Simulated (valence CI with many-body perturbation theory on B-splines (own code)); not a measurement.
# E1 line list for Ts34+

Method: relativistic CI+MBPT: five valence electrons over a frozen Dirac-Fock core [Xe] 4f14 5d10, radial functions for each j: 7 s, 7 p, 7 d, 7 f, 4 g, 2 h, with the one-electron correlation potential Σ1 (screened to all orders), the two-electron term Σ2, the three-electron term Σ3, Breit, model QED; selected single and double excitations, second order for the rest, scaled by the run's own slope (own B-spline code, finite nucleus).

The last digits are not significant, and no measured levels were compared; by estimate large intervals hold to a few tenths of a per cent, small ones and those within an open d or f shell to about a per cent. Among the levels kept, up to 890 cm⁻¹ of a level comes from second order outside the variational space, and about a tenth of that is noise between levels of different J, which matters for small intervals. The start configuration was taken from a lighter ion of the sequence.

Lines 151 to 200 of 538 in falling wavelength, among levels below 346520 cm⁻¹, chosen from the strongest by gf and those to the six lowest levels. Wavelengths and rates use the calculated energies. Electric multipoles are in the length gauge, E1 and E2 with the static RPA response of the core. Weak lines are less certain than strong ones. Lines between different terms over intervals too small for the method are left out, as are lines whose strength nearly cancels. Where a level lies close to another of its J and parity, the split of strength between their lines is uncertain. The highest levels of a list are the least certain.

Levels are named by their leading jj configuration (3d3/2^4 stands for four electrons in 3d with j = 3/2), which in mixed levels can hold well under half, so a name can repeat and another be missing. Letters in brackets count levels of one name in rising energy.

| λ vac (Å) | Upper | Lower | A (s⁻¹) | S (a.u.) |
| --- | --- | --- | --- | --- |
| 946.5 | (5f5/2^2 5f7/2^3) J=5/2 [e] | (5f5/2^3 5f7/2 6s) J=7/2 [b] | 1.48e+04 | 3.72e-05 |
| 944.2 | (5f5/2^2 5f7/2^2 6s) J=13/2 [d] | (5f5/2^3 5f7/2^2) J=13/2 [d] | 5.05e+04 | 2.94e-04 |
| 944.2 | (5f5/2^2 5f7/2^2 6s) J=17/2 [b] | (5f5/2^3 5f7/2^2) J=15/2 [c] | 2.35e+04 | 1.76e-04 |
| 941.6 | (5f5/2^2 5f7/2^2 6s) J=11/2 [f] | (5f5/2^3 5f7/2^2) J=9/2 [f] | 8.01e+03 | 3.96e-05 |
| 940.9 | (5f5/2^3 5f7/2 6s) J=9/2 [c] | (5f5/2^4 5f7/2) J=11/2 [b] | 1.50e+05 | 6.17e-04 |
| 939.5 | (5f5/2^2 5f7/2^2 6s) J=15/2 [d] | (5f5/2^3 5f7/2^2) J=13/2 [d] | 2.83e+04 | 1.85e-04 |
| 938.9 | (5f5/2^2 5f7/2^3) J=3/2 [d] | (5f5/2^3 5f7/2 6s) J=5/2 [c] | 2.78e+04 | 4.54e-05 |
| 932.5 | (5f5/2^2 5f7/2^2 6s) J=13/2 [b] | (5f5/2^3 5f7/2^2) J=13/2 [b] | 9.13e+03 | 5.12e-05 |
| 928.8 | (5f5/2^2 5f7/2^2 6s) J=13/2 [a] | (5f5/2^3 5f7/2^2) J=11/2 [a] | 9.69e+03 | 5.36e-05 |
| 927.2 | (5f5/2^2 5f7/2^3) J=17/2 [d] | (5f5/2^3 5f7/2 6s) J=17/2 | 1.80e+04 | 1.27e-04 |
| 926.5 | (5f5/2^4 6s) J=7/2 | (5f5/2^5) J=5/2 | 4.35e+03 | 1.36e-05 |
| 926.0 | (5f5/2^3 5f7/2 6s) J=1/2 [a] | (5f5/2^4 5f7/2) J=1/2 | 1.09e+04 | 8.54e-06 |
| 925.6 | (5f5/2^3 5f7/2 6s) J=15/2 [a] | (5f5/2^4 5f7/2) J=13/2 | 1.08e+04 | 6.74e-05 |
| 919.6 | (5f5/2^2 5f7/2^2 6s) J=13/2 [d] | (5f5/2^3 5f7/2^2) J=11/2 [e] | 3.70e+04 | 1.99e-04 |
| 918.6 | (5f5/2^3 5f7/2 6s) J=3/2 [c] | (5f5/2^4 5f7/2) J=5/2 [b] | 3.06e+05 | 4.68e-04 |
| 917.3 | (5f5/2^2 5f7/2^2 6s) J=9/2 [b] | (5f5/2^3 5f7/2^2) J=11/2 [b] | 1.13e+04 | 4.29e-05 |
| 917.3 | (5f5/2^2 5f7/2^3) J=13/2 [e] | (5f5/2^3 5f7/2 6s) J=11/2 [b] | 1.07e+04 | 5.72e-05 |
| 914.8 | (5f5/2^2 5f7/2^2 6s) J=13/2 [c] | (5f5/2^3 5f7/2^2) J=15/2 [c] | 8.70e+03 | 4.60e-05 |
| 914.7 | (5f5/2^2 5f7/2^2 6s) J=15/2 [a] | (5f5/2^3 5f7/2^2) J=17/2 [a] | 7.29e+03 | 4.41e-05 |
| 906.7 | (5f5/2^2 5f7/2^2 6s) J=11/2 [b] | (5f5/2^3 5f7/2^2) J=9/2 [c] | 1.09e+04 | 4.83e-05 |
| 902.9 | (5f5/2^3 5f7/2 6s) J=11/2 [b] | (5f5/2^4 5f7/2) J=13/2 | 1.89e+04 | 8.25e-05 |
| 900.4 | (5f5/2^2 5f7/2^2 6s) J=3/2 [b] | (5f5/2^3 5f7/2^2) J=5/2 [c] | 3.98e+04 | 5.73e-05 |
| 899.7 | (5f5/2^2 5f7/2^3) J=11/2 [h] | (5f5/2^3 5f7/2 6s) J=13/2 [b] | 1.26e+04 | 5.44e-05 |
| 897.6 | (5f5/2^3 5f7/2 6s) J=9/2 [d] | (5f5/2^4 5f7/2) J=11/2 [b] | 1.97e+04 | 7.03e-05 |
| 897.5 | (5f5/2^2 5f7/2^2 6s) J=13/2 [e] | (5f5/2^3 5f7/2^2) J=13/2 [d] | 1.94e+04 | 9.67e-05 |
| 897.1 | (5f5/2^2 5f7/2^2 6s) J=7/2 [b] | (5f5/2^3 5f7/2^2) J=9/2 [d] | 3.81e+04 | 1.09e-04 |
| 895.9 | (5f5/2^2 5f7/2^2 6s) J=15/2 [b] | (5f5/2^3 5f7/2^2) J=17/2 [b] | 2.28e+04 | 1.30e-04 |
| 895.6 | (5f5/2^2 5f7/2^2 6s) J=5/2 [c] | (5f5/2^3 5f7/2^2) J=5/2 [c] | 4.12e+04 | 8.77e-05 |
| 895.0 | (5f5/2^2 5f7/2^3) J=13/2 [e] | (5f5/2^3 5f7/2 6s) J=15/2 [a] | 8.41e+03 | 4.17e-05 |
| 894.4 | (5f5/2^2 5f7/2^2 6s) J=5/2 [e] | (5f5/2^3 5f7/2^2) J=5/2 [e] | 2.59e+04 | 5.50e-05 |
| 894.2 | (5f5/2^2 5f7/2^3) J=3/2 [d] | (5f5/2^3 5f7/2 6s) J=3/2 [b] | 6.57e+04 | 9.28e-05 |
| 892.5 | (5f5/2^2 5f7/2^3) J=5/2 [g] | (5f5/2^3 5f7/2 6s) J=3/2 [b] | 1.66e+04 | 3.50e-05 |
| 892.3 | (5f5/2^2 5f7/2^2 6s) J=13/2 [b] | (5f5/2^3 5f7/2^2) J=15/2 [b] | 1.94e+04 | 9.51e-05 |
| 890.4 | (5f5/2^2 5f7/2^3) J=15/2 [e] | (5f5/2^3 5f7/2 6s) J=15/2 [b] | 1.47e+04 | 8.17e-05 |
| 890.3 | (5f5/2^2 5f7/2^2 6s) J=5/2 [e] | (5f5/2^3 5f7/2^2) J=7/2 [e] | 9.18e+04 | 1.92e-04 |
| 889.8 | (5f5/2^3 5f7/2 6s) J=13/2 [a] | (5f5/2^4 5f7/2) J=15/2 | 6.50e+03 | 3.16e-05 |
| 888.4 | (5f5/2^2 5f7/2^2 6s) J=15/2 [c] | (5f5/2^3 5f7/2^2) J=15/2 [c] | 3.94e+04 | 2.18e-04 |
| 886.0 | (5f5/2^2 5f7/2^2 6s) J=7/2 [e] | (5f5/2^3 5f7/2^2) J=5/2 [e] | 2.05e+04 | 5.63e-05 |
| 884.7 | (5f5/2^3 5f7/2^2) J=7/2 [d] | (5f5/2^4 6s) J=7/2 | 3.37e+04 | 9.20e-05 |
| 884.1 | (5f5/2^3 5f7/2 6s) J=9/2 [f] | (5f5/2^4 5f7/2) J=7/2 [c] | 1.49e+04 | 5.09e-05 |
| 882.0 | (5f5/2^2 5f7/2^2 6s) J=7/2 [e] | (5f5/2^3 5f7/2^2) J=7/2 [e] | 5.52e+04 | 1.50e-04 |
| 881.6 | (5f5/2^2 5f7/2^2 6s) J=9/2 [f] | (5f5/2^3 5f7/2^2) J=7/2 [e] | 1.80e+04 | 6.08e-05 |
| 881.2 | (5f5/2^2 5f7/2^2 6s) J=15/2 [a] | (5f5/2^3 5f7/2^2) J=13/2 [a] | 7.92e+03 | 4.28e-05 |
| 879.9 | (5f5/2^2 5f7/2^2 6s) J=11/2 [e] | (5f5/2^3 5f7/2^2) J=13/2 [d] | 2.03e+05 | 8.20e-04 |
| 877.8 | (5f5/2^2 5f7/2^2 6s) J=9/2 [e] | (5f5/2^3 5f7/2^2) J=11/2 [d] | 4.23e+04 | 1.41e-04 |
| 877.2 | (5f5/2^2 5f7/2^2 6s) J=11/2 [a] | (5f5/2^3 5f7/2^2) J=11/2 [a] | 8.95e+03 | 3.58e-05 |
| 876.4 | (5f5/2^2 5f7/2^2 6s) J=9/2 [f] | (5f5/2^3 5f7/2^2) J=11/2 [e] | 1.29e+04 | 4.27e-05 |
| 875.4 | (5f5/2^3 5f7/2 6s) J=11/2 [b] | (5f5/2^4 5f7/2) J=11/2 [a] | 6.47e+04 | 2.57e-04 |
| 875.4 | (5f5/2^3 5f7/2 6s) J=11/2 [c] | (5f5/2^4 5f7/2) J=9/2 [b] | 6.70e+04 | 2.66e-04 |
| 875.3 | (5f5/2^2 5f7/2^2 6s) J=13/2 [e] | (5f5/2^3 5f7/2^2) J=11/2 [e] | 7.86e+03 | 3.64e-05 |

Timing: the calculation behind this took 22 min of wall time on one thread of Intel Xeon at 2.3 GHz. The host was shared with other jobs, which can slow a run.
